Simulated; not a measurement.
The aim was a calculation of H6AgN2 (SMILES [NH3]->[Ag+]<-[NH3]), charge +1, singlet, geometry from GFN2-xTB (such geometries of metal compounds can be far from the true shape) (core potentials on Ag) with PBE0/def2-SV(P).

Input for the program:
Input:
```yaml
crystal:
  periodic: [false, false, false]
  atoms:
    - {symbol: Ag, position_ang: [-0.00000000, -0.00000000, 0.00000000]}
    - {symbol: N, position_ang: [-1.24067725, -0.67082294, 1.77286030]}
    - {symbol: H, position_ang: [-1.65718678, 0.11188149, 2.27566513]}
    - {symbol: H, position_ang: [-0.69325101, -1.19150804, 2.45706103]}
    - {symbol: H, position_ang: [-2.01203145, -1.27912100, 1.50100505]}
    - {symbol: N, position_ang: [1.24067725, 0.67082294, -1.77286030]}
    - {symbol: H, position_ang: [0.99615131, 1.60911881, -2.08706888]}
    - {symbol: H, position_ang: [1.12783478, 0.06007285, -2.58104964]}
    - {symbol: H, position_ang: [2.23848315, 0.68955590, -1.56561269]}
basis:
  gaussian:
  orbitals: def2-SV_P_.json
hamiltonian:
  xc: pbe0
total_charge: 1
```
The basis file holds def2-SV(P) in the JSON format of the Basis Set Exchange.

What the program printed (banner, timings and long lists left out):

```
Error: YAML parse error: error: line 14 column 11: `gaussian:` is empty; name the basis at `orbitals`, or remove the key
  --> <input>:14:11
   |
12 |     - {symbol: H, position_ang: [2.23848315, 0.68955590, -1.56561269]}
13 | basis:
14 |   gaussian:
   |           ^ `gaussian:` is empty; name the basis at `orbitals`, or remove the key
15 |   orbitals: def2-SV_P_.json
16 | hamiltonian:
   |
```

Question: Why isn't this the intended calculation, and what should change?

Answer: The block under gaussian lost its indent. The program stops before any SCF cycle: `Error: YAML parse error: error: line 14 column 11: 'gaussian:' is empty; name the basis at 'orbitals', or remove the key`. Mend: indent orbitals under gaussian.
Input:
```diff
   gaussian:
-  orbitals: def2-SV_P_.json
+    orbitals: def2-SV_P_.json
 hamiltonian:
```
The mended run converges to -259.66103 Eh.
